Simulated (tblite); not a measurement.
Compound: C2H10OSSi2.
Structure used (GFN2-xTB), in Å, numbered top down from 1:
```xyz
16
C2H10OSSi2 angstrom
C     -2.3590    0.3556    0.7447
C     -0.9894    0.4876    0.0893
Si     0.0748   -1.0572    0.3469
O     -0.7393   -2.3133   -0.2681
S      1.9534   -0.9509   -0.7214
Si     2.7797    0.9333   -0.1468
H     -2.9675    1.2380    0.5541
H     -2.2573    0.2338    1.8203
H     -2.8784   -0.5150    0.3542
H     -0.4798    1.3637    0.4950
H     -1.1232    0.6704   -0.9792
H      0.4077   -1.2974    1.7497
H     -0.2854   -3.0512   -0.6687
H      2.6853    1.0550    1.3034
H      2.0211    1.9973   -0.7948
H      4.1498    0.8593   -0.6224
```

Computed values, GFN2-xTB/tblite, gas phase, harmonic and unscaled. Errors from tens to a few hundred cm⁻¹ against measured bands are possible. Modes of hydrogen on silicon can be 10 to 20 % off. One conformer, not necessarily the lowest.

Harmonic wavenumbers (cm⁻¹): 32.1, 52.3, 86.9, 103.5, 127.8, 170.0, 199.8, 236.4, 265.8, 292.6, 478.4, 522.6, 534.0, 571.1, 653.9, 672.4, 718.5, 739.3, 756.1, 767.2, 786.2, 809.7, 921.8, 986.0, 1024.0, 1080.0, 1239.1, 1294.6, 1417.5, 1474.3, 1507.9, 1510.8, 2256.1, 2292.5, 2304.9, 2362.7, 2962.0, 2976.0, 3016.7, 3036.4, 3051.3, 3648.8.

A = 2776, B = 1081, C = 825.9 MHz; mass 137.999 u (most abundant isotopes); point group C1, symmetry number 1.

**Question.** Zero-point energy?

**Answer.** ½Σν̃ = 24970 cm⁻¹ = 71.39 kcal/mol.

**Question.** Entropy at 400 K, 1 bar (ideal gas, RRHO, classical rotation)?

**Answer.** Translation 42.16, rotation 30.13, vibration 45.50: S = 117.8 cal/(mol K).

**Question.** And Cp and H(400 K) − H(0)?

**Answer.** Cp = 47.37 cal/(mol K), of which vibrations give 39.42 (their classical limit is 42 R = 83.5); H(400 K) − H(0) = 12.01 kcal/mol without the zero-point energy, 8.83 from vibrations.

**Question.** What must be added to the electronic energy to get the Gibbs energy at 400 K and 1 bar?

**Answer.** ZPE + [H(400 K) − H(0)] − T·S = 71.39 + 12.01 − 47.12 = 36.28 kcal/mol.

**Question.** Blend soft modes into free rotors: weight 1/[1 + (100 cm⁻¹/ν̃)⁴] for the oscillator and the rest for a rotor with moment μB/(μ + B), μ = h/(8π²ν), B = 10⁻⁴⁴ kg m². What vibrational entropy results?

**Answer.** 40.83 cal/(mol K) in place of 45.50, which changes −T·S at 400 K by +1.87 kcal/mol.

**Question.** How do the functions run with temperature in this model?

**Answer.** 
| T (K) | S (cal/(mol K)) | Cp (cal/(mol K)) | H − H(0) (kcal/mol) | G − H(0) (kcal/mol) | ln q(vib) |
| --- | --- | --- | --- | --- | --- |
| 150 | 82.9 | 26.1 | 2.66 | -9.76 | 4.30 |
| 250 | 98.4 | 35.5 | 5.74 | -18.85 | 7.45 |
| 298.15 | 105.0 | 39.7 | 7.56 | -23.75 | 8.88 |
| 600 | 139.2 | 58.2 | 22.64 | -60.88 | 17.06 |
| 900 | 164.9 | 68.7 | 41.80 | -106.65 | 24.01 |

q(vib) and H(0) count from the zero-point level.

Hindered rotation and anharmonicity are outside this model. Other conformers, if any are populated, would add a mixing term that is left out. The structure is chiral; the term R ln 2 for an equal mix with its mirror image is left out.

Time and hardware: the GFN2-xTB harmonic vibrations run behind this (16 atoms in its input) needed 1.6 s on one thread of Intel Xeon at 2.5 GHz. The host was shared with other jobs.
